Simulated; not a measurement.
Values are calculated unless marked as measured or tabulated.
Ionisation ladder of mendelevium, from Md to Md21+. Each ion is in the ground configuration listed by NIST, and IE = E(next ion) - E(this ion). Code: a radial shooting solver on a logarithmic mesh with Libxc functionals. Model: Dirac Kohn-Sham, relativistic LDA (MacDonald-Vosko exchange, VWN5 correlation), spin-unpolarised, spherical densities, finite nucleus; open shells fill j = l - 1/2 first; Fermi nuclear charge, rms radius 5.89 fm (estimated from 0.836 A^(1/3) + 0.57 fm).

species	configuration	IE, Delta-SCF (eV)	-e(HOMO) (eV)	HOMO	<r> HOMO (bohr)	IE, NIST (eV)	kind	error (eV)
Md	[Rn] 5f13 7s2	7.052	4.282	7s1/2	3.77	6.6	semi-emp.	+0.472
Md+	[Rn] 5f13 7s1	12.978	9.943	7s1/2	3.43	12.4	semi-emp.	+0.578
Md2+	[Rn] 5f13	27.031	19.544	5f7/2	1.10	24.3	semi-emp.	+2.731
Md3+	[Rn] 5f12	43.097	34.807	5f7/2	1.05	40.0	semi-emp.	+3.097
Md4+	[Rn] 5f11	60.569	51.619	5f7/2	1.01	54	theory	+6.469
Md5+	[Rn] 5f10	79.240	69.717	5f7/2	0.983	76	theory	+3.240
Md6+	[Rn] 5f9	98.977	88.940	5f7/2	0.956	96	theory	+2.977
Md7+	[Rn] 5f8	119.68	109.18	5f7/2	0.932	115	theory	+4.6
Md8+	[Rn] 5f7	141.28	129.79	6p3/2	1.39	144	theory	-2.6
Md9+	[Rn] 5f6	166.88	147.72	6p3/2	1.36	162	theory	+4.9
Md10+	[Rn] 5f5	190.37	166.27	6p3/2	1.33	187	theory	+3.4
Md11+	[Rn] 5f4	150.64	185.37	6p3/2	1.30	215	theory	-64.4
Md12+	[Hg] 5f7 6p2	216.43	204.38	5f7/2	0.877	240	theory	-23.6
Md13+	[Hg] 5f6 6p2	252.42	231.83	5f5/2	0.848	260	theory	-7.6
Md14+	[Hg] 5f6 6p1	272.03	253.36	5f5/2	0.839	282	theory	-10.0
Md15+	[Hg] 5f6	288.31	275.27	5f5/2	0.830	307	theory	-18.7
Md16+	[Hg] 5f5	314.84	301.47	5f5/2	0.816	334	theory	-19.2
Md17+	[Hg] 5f4	342.03	328.33	5f5/2	0.803	360	theory	-18.0
Md18+	[Hg] 5f3	369.84	355.83	5f5/2	0.790	386	theory	-16.2
Md19+	[Hg] 5f2	398.28	383.96	5f5/2	0.778	412	theory	-13.7
Md20+	[Hg] 5f1	427.31	412.70	5f5/2	0.767	438	theory	-10.7
Md21+	[Hg]	468.44	457.09	6s1/2	0.995	462	theory	+6.4

Reference values: NIST Atomic Spectra Database (exp. = measured, semi-emp. = semi-empirical, theory = theoretical value adopted there). Errors are taken from the NIST values before rounding. The ionisation energy per charge of the ion left behind rises most, in proportion, at Md2+ ([Rn] 5f13), from 6.489 to 9.010 eV. Against the entries that are not theoretical the mean signed error is +7.7 % and the largest +11.2 %. Spin polarisation and multiplet splitting are left out, so open shells lie too high by an amount that depends on their filling. Where the value falls from one ion to the next, the NIST configurations are not the lowest of this model.

Beside tabulated values, note that spin-unpolarised runs miss the spin-polarisation part of the exchange energy of open shells.

Timing: 23 timed runs behind this took 0.15 to 0.2 s of wall time each (median 0.17 s), on one thread (processor not recorded).
